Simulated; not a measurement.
Reaction (substitution at a C–Si bond): `FC([SiH3])[SiH2]Cl` + `O=CO` → `O=COC(F)[SiH3]` + `[SiH3]Cl`

Isolated molecules relaxed with PBE0-D4/def2-TZVP; ΔE leaves out vibrations. CCSD(T)/CBS is the MP2 limit (def2-TZVPP, def2-QZVPP) plus CCSD(T) − MP2 in def2-TZVPP, frozen cores. This one scheme is used for every species. Each species was taken in one conformer, which may not be the lowest.

`FC([SiH3])[SiH2]Cl`:

Z-matrix (Å, degrees):
```
C
Si 1 1.900
Si 1 1.883 2 114.0
F 1 1.403 2 108.9 3 -122.5
H 1 1.099 2 108.1 3 120.7
H 2 1.485 1 110.0 3 54.7
H 2 1.486 1 108.0 3 -64.9
H 2 1.483 1 109.2 3 175.3
Cl 3 2.051 1 110.5 2 173.1
H 3 1.483 1 108.3 2 54.4
H 3 1.480 1 110.1 2 -67.4
```

`O=CO`:

```xyz
5

O     0.243   -0.802    1.040
C     0.395   -0.051    0.125
O    -0.584    0.439   -0.640
H     1.364    0.342   -0.216
H    -1.418    0.072   -0.309
```

`O=COC(F)[SiH3]`:

Cartesian coordinates in Å:
```
O -0.091 -2.679 0.293
C 0.195 -2.047 -0.673
O 0.103 -0.705 -0.800
C -0.428 0.002 0.300
F -1.797 0.042 0.161
Si 0.279 1.778 0.276
H 0.592 -2.460 -1.611
H -0.216 -0.552 1.218
H -0.336 2.528 1.397
H -0.049 2.406 -1.025
H 1.749 1.688 0.463
```

`[SiH3]Cl`:

Z-matrix (Å, degrees):
```
Si
Cl 1 2.054
H 1 1.481 2 108.5
H 1 1.481 2 108.5 3 -120.0
H 1 1.481 2 108.5 3 120.0
```

```csv
species,CCSD/def2-TZVPP energy (Eh)
`FC([SiH3])[SiH2]Cl`,-1179.21141
`O=CO`,-189.48288
`O=COC(F)[SiH3]`,-618.06941
`[SiH3]Cl`,-750.60681
```

(1) Work out ΔE.

Largest T1 diagnostic among the species: 0.016.

## Answers

(1) ΔE = (-618.06941) + (-750.60681) − (-1179.21141) − (-189.48288) = 0.01807 Eh = +47.4 kJ/mol. CCSD(T)/CBS gives +52.3 kJ/mol.

The D4 term adds +4.9 kJ/mol with B3LYP and +2.7 kJ/mol with PBE0; it sums over pairs of atoms, weighted by their polarisabilities, and B3LYP, whose exchange is more repulsive, gets the larger term. In def2-TZVPP, CCSD(T) changes the Hartree–Fock value by +12.2 kJ/mol (the triples alone add +0.3 kJ/mol) and MP2 changes it by +17.3 kJ/mol.

B3LYP here is the variant with VWN-RPA as its local correlation; programs differ in this.

Wall-clock times of runs on species here (5 to 11 atoms): PBE0-D4/def2-TZVPP single point (4 runs), 1.1 to 4.6 s each on 2 to 4 threads; PBE0-D4/def2-TZVP relaxation (4 runs), 5.5 to 60 s each on 2 to 4 threads; MP2/def2-QZVPP single point (2 runs), 29 s each on 4 threads; PBE0-D4/def2-TZVP vibrational analysis (2 runs), 13 to 51 s each on 2 threads; CCSD(T)/def2-TZVPP single point (4 runs), 2.6 s to 5.2 min each on 2 to 4 threads; CCSD(T)/def2-QZVPP single point (2 runs), 24 s to 8 min each on 2 threads. They ran on AMD EPYC or Arm Neoverse V1 (where recorded). Some hosts were shared, and the program was a development build.
